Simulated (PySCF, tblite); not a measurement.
Isomers of C4H8N2SSi. Computed values, GFN2-xTB/tblite, gas phase, harmonic and unscaled. Errors from tens to a few hundred cm⁻¹ against measured bands are possible. Modes of hydrogen on silicon and sulfur can be 10 to 20 % off. One conformer each.

Electronic energies: PBE0/pcSseg-1 single points on the GFN2-xTB geometries (PySCF, gas phase).

| SMILES | electronic energy, lowest = 0 (kJ/mol) |
| --- | --- |
| [H]/N=C(/C#N)CCS[SiH3] | 217.8 |
| Cc1cn([SiH2]S)cn1 | 0.0 |
| C=CC[Si@](N)(S)C#N | 22.2 |

Task: How do GFN2-xTB zero-point energies change the relative energies?

Result: 
| SMILES | ZPE (kJ/mol) | of it from modes above 1550 cm⁻¹ | electronic (kJ/mol) | with ZPE, lowest = 0 (kJ/mol) | lowest mode (cm⁻¹) | rings |
| --- | --- | --- | --- | --- | --- | --- |
| Cc1cn([SiH2]S)cn1 | 294.3 | 144.6 | 0.0 | 0.0 | 26 | 1 |
| C=CC[Si@](N)(S)C#N | 295.3 | 171.8 | 22.2 | 23.2 | 35 | 0 |
| [H]/N=C(/C#N)CCS[SiH3] | 289.4 | 157.5 | 217.8 | 212.9 | 19 | 0 |

The zero-point energies span 5.9 kJ/mol, from `[H]/N=C(/C#N)CCS[SiH3]` to `C=CC[Si@](N)(S)C#N`. The order is unchanged.

Task: And how do the electronic energies of GFN2-xTB itself compare?

Result: `Cc1cn([SiH2]S)cn1` 0.0; `C=CC[Si@](N)(S)C#N` 313.6; `[H]/N=C(/C#N)CCS[SiH3]` 303.0 kJ/mol, lowest = 0. Against the energies above, taken from the same isomer `Cc1cn([SiH2]S)cn1`, the largest difference is 291.4 kJ/mol.

Wall times with 16 atoms in the input: PBE0/pcSseg-1 NMR shielding in PySCF (3 runs), 33 to 52 s each. They ran on one thread of various Arm Neoverse processors. The times give a sense of scale. The hosts were shared with other jobs.
